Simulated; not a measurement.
Consider the formal exchange of groups at a B–Sn bond: `[BH2][SnH2][CH3]` + `CSC(O)O` → `BSC(O)O` + `[CH3][SnH2][CH3]`.

Program: an electronic-structure code. Geometries: PBE0-D4/def2-TZVP. ΔE: electronic, gas phase. CCSD(T)/CBS is the MP2 limit (def2-TZVPP, def2-QZVPP) plus CCSD(T) − MP2 in def2-TZVPP, frozen cores. DFT in def2-TZVPP. B3LYP here is the variant with VWN-RPA as its local correlation; programs differ in this. def2 core potentials past Kr. For Sn outer-core shells are correlated without core-valence functions, which leaves a few kJ/mol of doubt a bond. One conformer a species, not always the lowest.

`[BH2][SnH2][CH3]`:

Z-matrix (Å, degrees):
```
Sn
C 1 2.146
B 1 2.247 2 113.9
H 1 1.717 2 108.3 3 -121.9
H 1 1.716 2 108.4 3 123.2
H 2 1.090 1 110.3 3 179.1
H 2 1.090 1 110.0 3 -60.7
H 2 1.090 1 109.9 3 59.0
H 3 1.195 1 120.4 2 176.5
H 3 1.195 1 121.7 2 -3.8
```

`CSC(O)O`:

Z-matrix (Å, degrees):
```
C
S 1 1.797
H 1 1.088 2 110.9
H 1 1.091 2 106.4 3 119.1
H 1 1.091 2 111.1 3 -122.9
C 2 1.814 1 100.7 3 61.5
O 6 1.386 2 108.6 1 -172.6
O 6 1.394 2 108.4 1 -49.7
H 6 1.095 2 110.0 1 72.1
H 7 0.965 6 107.4 2 58.2
H 8 0.964 6 107.6 2 172.9
```

`BSC(O)O`:

Z-matrix (Å, degrees):
```
C
S 1 1.873
O 1 1.364 2 112.1
O 1 1.388 2 109.4 3 120.3
H 1 1.094 2 105.6 3 -117.1
B 2 1.753 1 103.2 3 120.6
H 3 0.965 1 108.2 2 76.0
H 4 0.962 1 109.2 2 47.1
H 6 1.195 2 120.4 1 -0.0
H 6 1.191 2 117.0 1 179.6
```

`[CH3][SnH2][CH3]`:

```xyz
11

C     0.433   -1.712   -0.343
Sn   -0.641   -0.073    0.523
C     0.183    1.782   -0.161
H     0.021   -2.660    0.001
H     1.485   -1.661   -0.056
H     0.362   -1.671   -1.430
H    -0.536   -0.155    2.233
H    -2.294   -0.168    0.078
H     1.234    1.851    0.125
H     0.109    1.845   -1.247
H    -0.356    2.622    0.278
```

```csv
species,B3LYP-D4 energy (Eh)
`[BH2][SnH2][CH3]`,-281.52663
`CSC(O)O`,-628.60178
`BSC(O)O`,-614.74865
`[CH3][SnH2][CH3]`,-295.43581
```

Work out ΔE.

ΔE = (-614.74865) + (-295.43581) − (-281.52663) − (-628.60178) = -0.05605 Eh = -35.2 kcal/mol. CCSD(T)/CBS gives -34.8 kcal/mol.

Largest T1 diagnostic among the species: 0.014.

In def2-TZVPP, CCSD(T) changes the Hartree–Fock value by −3.9 kcal/mol (the triples alone add −1.1 kcal/mol) and MP2 changes it by −5.2 kcal/mol. From PBE to PBE0 (25 % exact exchange), in def2-TZVPP and without D4, ΔE moves by +1.3 kcal/mol.

Wall times of runs on species here (10 to 11 atoms): PBE0-D4/def2-TZVPP single point (4 runs), 1.1 to 3.2 s each; B3LYP-D4/def2-TZVPP single point (4 runs), 1.7 to 5 s each; MP2/def2-QZVPP single point (4 runs), 7.5 to 22 s each; PBE0-D4/def2-TZVP relaxation (4 runs), 6.5 to 33 s each; PBE0-D4/def2-TZVP vibrational analysis (2 runs), 62 s to 2.4 min each; CCSD(T)/def2-TZVPP single point (4 runs), 24 s to 2.9 min each. They ran on 2 to 4 threads of Arm Neoverse V1 or Intel Xeon 6975P-C. The hosts were shared, and the program was a development build.
